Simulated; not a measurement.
A geometry optimisation was started from the structure below. Ti(OH)3 (intended: SMILES [OH][Ti]([OH])[OH]), torsions set: O2-Ti1-O4-H5 = 120 deg, O2-Ti1-O6-H7 = 0 deg.

```xyz
7

Ti    -0.0199    -0.1789     0.0692
O      1.4420    -0.3929    -0.7849
H      2.1407    -0.1366    -1.3899
O     -0.3975    -0.9628     1.5646
H     -0.6069    -0.6436     2.4472
O     -1.2166     0.8734    -0.5703
H     -1.3420     1.4414    -1.3358
```
Charge 0, spin multiplicity 2.

Problem. Describe the outcome of relaxing it with PBE0/def2-TZVP, unrestricted.

Solution. After 11 energy evaluations the energy has fallen by 13.4 kcal/mol and the intended bonds are there. The end point (C3h): minimum. The set torsions now read 180, 0°.

Final geometry:
Bonds (Å): Ti1–O2 1.803, Ti1–O4 1.803, Ti1–O6 1.803, O2–H3 0.954, O4–H5 0.954, O6–H7 0.954; angles (°): O2–Ti1–O4 120.0, O2–Ti1–O6 120.0, O4–Ti1–O6 120.0, Ti1–O2–H3 151.2, Ti1–O4–H5 151.1, Ti1–O6–H7 151.2.

At the end point <S²> = 0.75. The multiplicity was held at 2; other spin states were not compared, and one may lie lower. Bonds are judged by distance (1.2 times the sum of covalent radii, 1.32 for bridging hydrogen, 1.5 where pieces are held stiffly; atoms across a flat four-ring of two O, N, S or halogen bridges, and doubly bridged s-block atoms, are not joined).
